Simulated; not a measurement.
A set of 12 reactions (hydrolysis), with CCSD(T)/CBS values in kJ/mol:

```csv
reaction,ΔE
`O=[CH][AlH][OH]` + H₂O → `[OH][AlH][OH]` + `C=O`,-155.9
`FC([SiH3])Br` + H₂O → `OC(F)[SiH3]` + HBr,10.0
`NC(O)O[SiH3]` + H₂O → `NC(O)O` + `O[SiH3]`,0.7
`CC(F)(F)[SeH]` + H₂O → `CC(O)(F)F` + H₂Se,-35.0
`O=CB(F)F` + H₂O → `OB(F)F` + `C=O`,-142.5
`N=[C](O)[GeH2][OH]` + H₂O → `[OH][GeH2][OH]` + `N=CO`,-55.6
`C/C=N/C(C)=O` + H₂O → `CC(=O)O` + `CC=N`,-17.9
`NCC([SiH3])S` + H₂O → `OC([SiH3])S` + CH₃NH₂,85.1
`C=CC(=C)[TeH]` + H₂O → `C=CC(=C)O` + H₂Te,30.6
`CCCCC#N` + H₂O → `CCCCO` + `C#N`,85.1
`BCC1CO1` + H₂O → `OCC1CO1` + BH₃,93.5
`Cl[SiH2]C[SiH2]Cl` + H₂O → `OC[SiH2]Cl` + `[SiH3]Cl`,130.4
```

Computed with an electronic-structure code on PBE0-D4/def2-TZVP structures; ΔE is electronic, products minus reactants. CCSD(T)/CBS adds triple-zeta CCSD(T) − MP2 to the extrapolated MP2 energy (def2 sets, frozen cores). This one scheme is used for every species. Functionals use def2-TZVPP. B3LYP here is the variant with VWN-RPA as its local correlation; programs differ in this. Elements past krypton have def2 core potentials. For Br, Ge, Se, Te outer-core shells are correlated without core-valence functions, which leaves a few kJ/mol of doubt a bond. Scalar relativity is left out up to krypton. One conformer a species, not always the lowest.

(1) Give the mean, mean absolute and largest difference (level minus CCSD(T)/CBS, kJ/mol) for: PBE-D4, PBE0-D4, B3LYP-D4, ωB97X-V, ωB97M-V, B2PLYP, PBE, r2SCAN, PBE0, HF/def2-TZVPP, SCS-MP2/def2-TZVPP, CCSD(T)/def2-TZVPP, SCS-MP2/def2-QZVPP, HF/CBS(def2). (Estimate.)

The largest T1 diagnostic in the set is 0.015, for `O=[CH][AlH][OH]` (customary mark 0.02).

CCSD(T)/CBS is a level of theory with its own doubt, and the functionals carry their triple-zeta basis error, so these figures describe this set and don't rank the functionals.

Results:

(1) Computed: 
```json
{"level": "PBE-D4", "mean": "-3.5", "mean absolute": "6.5", "largest": "-18.3"}
{"level": "PBE0-D4", "mean": "-4.3", "mean absolute": "5.8", "largest": "-19.7"}
{"level": "B3LYP-D4", "mean": "-7.0", "mean absolute": "7.0", "largest": "-18.2"}
{"level": "ωB97X-V", "mean": "-9.5", "mean absolute": "9.5", "largest": "-25.2"}
{"level": "ωB97M-V", "mean": "-7.1", "mean absolute": "7.1", "largest": "-21.5"}
{"level": "B2PLYP", "mean": "-9.2", "mean absolute": "9.2", "largest": "-18.2"}
{"level": "PBE", "mean": "-7.5", "mean absolute": "9.4", "largest": "-25.7"}
{"level": "r2SCAN", "mean": "-8.8", "mean absolute": "8.8", "largest": "-26.6"}
{"level": "PBE0", "mean": "-7.9", "mean absolute": "8.7", "largest": "-26.3"}
{"level": "HF/def2-TZVPP", "mean": "-21.5", "mean absolute": "21.5", "largest": "-40.6"}
{"level": "SCS-MP2/def2-TZVPP", "mean": "-4.7", "mean absolute": "4.7", "largest": "-8.7"}
{"level": "CCSD(T)/def2-TZVPP", "mean": "-4.6", "mean absolute": "4.6", "largest": "-8.9"}
{"level": "SCS-MP2/def2-QZVPP", "mean": "-2.0", "mean absolute": "2.6", "largest": "-7.4"}
{"level": "HF/CBS(def2)", "mean": "-21.1", "mean absolute": "21.1", "largest": "-39.1"}
```

Wall times of runs on species here (2 to 15 atoms): PBE-D4/def2-TZVPP single point (36 runs), 0.25 to 7 s each on 2 to 4 threads, plus one NVIDIA H100 GPU for one of the runs; B3LYP-D4/def2-TZVPP single point (36 runs), 0.25 to 18 s each on 2 to 4 threads, plus one NVIDIA H100 GPU for one of the runs; wB97X-V/def2-TZVPP single point (36 runs), 0.5 to 22 s each on 2 to 4 threads, plus one NVIDIA H100 GPU for one of the runs; CCSD(T)/def2-QZVPP single point (11 runs), 1.4 s to 9.2 min each on 2 to 4 threads; MP2/def2-QZVPP single point (25 runs), 3.8 to 44 s each on 2 to 4 threads, plus one NVIDIA H100 GPU for 3 of the runs; PBE0-D4/def2-TZVP vibrational analysis (30 runs), 0.8 s to 4.2 min each on 2 to 4 threads, plus one NVIDIA H100 GPU for 2 of the runs. They ran on various AMD EPYC, Arm Neoverse and Intel Xeon processors (where recorded). Some hosts and some GPUs were shared with other jobs. The program was a development build.
